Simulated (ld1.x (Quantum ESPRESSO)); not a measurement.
Building the PAW potential for Np (Z = 93) (PBE, scalar-relativistic).

```json
{
  "Element": "neptunium",
  "Generator": "ld1.x (Quantum ESPRESSO) 7.5",
  "Type": "PAW",
  "Functional": "PBE",
  "Relativity": "scalar-relativistic",
  "Frozen core": "[Xe] 4f14 5d10",
  "Valence charge": "15",
  "Reference configuration": "5f4 6s2 6p6 6d1 7s0 7p0 (charge +2)",
  "Partial waves": "6s (bound): rcut 1.85, rcutus 2.55 bohr; 7s (bound, empty): rcut 1.85, rcutus 2.55 bohr; 6p (bound): rcut 2.40, rcutus 3.35 bohr; 7p (bound, empty): rcut 2.40, rcutus 3.35 bohr; 6d (bound): rcut 3.35, rcutus 3.75 bohr; 6d channel at 3.25 Ry: rcut 3.35, rcutus 3.75 bohr; 5f (bound): rcut 0.75, rcutus 1.00 bohr; 5f channel at -0.6 Ry: rcut 0.75, rcutus 1.00 bohr",
  "Local potential": "all-electron potential smoothed inside 2.50 bohr (lloc = -1)",
  "Core correction": "a·sin(br)/r model core, default radius (ld1.x builds one for every PAW set, though the input has nlcc=.false.)",
  "Augmentation charge": "BESSEL, radius 0.70 bohr"
}
```

All-electron outer shells of the reference configuration (PBE, scalar-relativistic, ld1.x):

```tsv
shell	level (eV)	outermost node (bohr)	outermost maximum (bohr)
5p	-230.65	0.40	0.69
5d	-117.94	0.42	0.78
6s	-63.28	0.76	1.32
6p	-37.26	0.87	1.58
5f	-17.51	0.43	1.02
7s	-15.17	1.69	3.13
6d	-14.31	1.04	2.24
7p	-10.23	2.11	4.08
```

Results:

```
Cutoffs needed                            : 140 Ry and 230 Ry (the cutoffs (Ry, on a coarse ladder) from which the occupation-weighted sum of valence levels, in a spherical-Bessel basis at the reference potential, stays within 10 and 1 mRy of its value at 400 Ry)
Ghost test                                : no extra level below or beside the all-electron valence levels (s, p, d, f tested) (spherical-Bessel basis up to 400 Ry, 20 bohr box)
Configuration tests                       : test run stopped at test 1 of 7 (negative rho)
Lowest eigenvalue of the overlap operator : 0.06 (s channel)
```

Generation and tests took about 1.8 s on one core of a shared server CPU.
